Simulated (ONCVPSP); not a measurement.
## What one change does to a pseudopotential (Cf, ONCV)

* Element: Cf (Z = 98)
* Generator: ONCVPSP 4.0.1
* Type: optimised norm-conserving Vanderbilt (ONCV)
* Functional: PBE
* Relativity: scalar-relativistic
* Frozen core: [Xe] 4f14 5d10
* Valence charge: 20
* Reference configuration: 5f10 6s2 6p6 7s1.75 (charge +0.25)
* Partial waves: 6s+7s: rc 2.15 bohr, ncon 4, nbas 8, qcut 6.4 1/bohr, 2 projectors; 6p: rc 2.70 bohr, ncon 3, nbas 7, qcut 5.5 1/bohr, 3 projectors, debl 0.8 Ha; d scattering state at 0.36 Ha: rc 2.70 bohr, ncon 4, nbas 7, qcut 3.2 1/bohr, 2 projectors, debl 0.9 Ha; 5f: rc 1.25 bohr, ncon 3, nbas 8, qcut 12.5 1/bohr, 2 projectors, debl 1 Ha
* Local potential: polynomial inside 1.15 bohr (lpopt 4, dvloc0 0 Ha)
* Core correction: Teter function, fcfact 3.75, rcfact 1.6

In the p channel the program set the typed energies aside and used -0.944, 0.250, 1.050 Ha. In the d channel the program set the typed energies aside and used 0.050, 0.950 Ha.

Change: s: qcut 4.9; p: qcut 4.2; d: qcut 2.4; f: qcut 9.6.

Cutoffs: the cutoffs (Ha) at which the residual kinetic energy of the hardest occupied pseudo-wave falls to 1 and 0.1 mHa per electron; they do not see the model core or the augmentation charge, which bear on the density cutoff. Errors are all-electron minus pseudo energies relative to the spin-unpolarised reference configuration.

What does the change do?

The potential gets harder (62 Ha and 70 Ha → 91 Ha and 237 Ha); the bound ghosts move from s to d, s; of the 4 tests that both files solve, the error grows in 1 and shrinks in 0 by more than 15 % and 0.3 meV (median size 9.1 → 8.8 meV).

```tsv
quantity	base	changed
cutoff, loose	62 Ha	91 Ha
cutoff, tight	70 Ha	237 Ha
loose cutoff by channel	s 13 Ha, p 6.2 Ha, f 62 Ha	s 9.3 Ha, p 6.2 Ha, f 91 Ha
bound ghosts	s	s, d
GHOST(+) flags under 300 eV	p at 126.8 eV	p at 107.9 eV
error for 5f10 6s2 6p6 7s2, meV [ΔE -1.15 eV]	+0.8	+0.8
error for 5f10 6s2 6p6 7s1, meV [ΔE 5.44 eV]	-4.3	-4.3
error for 5f10 6s2 6p6 7s0, meV [ΔE 17.77 eV]	-14	-13
error for 5f8 6s2 6p6 7s0, meV [ΔE 84.09 eV]	+166	+198
s: phases at 2.19 bohr within 0.05 rad from the reference energy up to (Ha; the scan ends near 5)	to the end of the scan	to the end of the scan
p: phases at 2.75 bohr within 0.05 rad from the reference energy up to (Ha; the scan ends near 5)	4.1	3.6
d: phases at 2.75 bohr within 0.05 rad from the reference energy up to (Ha; the scan ends near 5)	4.8	to the end of the scan
f: phases at 1.27 bohr within 0.05 rad from the reference energy up to (Ha; the scan ends near 5)	to the end of the scan	to the end of the scan
rms error of d²Exc/dni dnj with the model core, mHa	2.13	2.35
```

 A true bound ghost makes a file unfit for plane-wave use even where its test errors are small: the radial tests pick states by their node count and pass the ghost by.

Time and hardware: of two timed runs behind this, the shorter took 5.3 s of wall time and the longer 6.7 s, on one thread (processor not recorded).
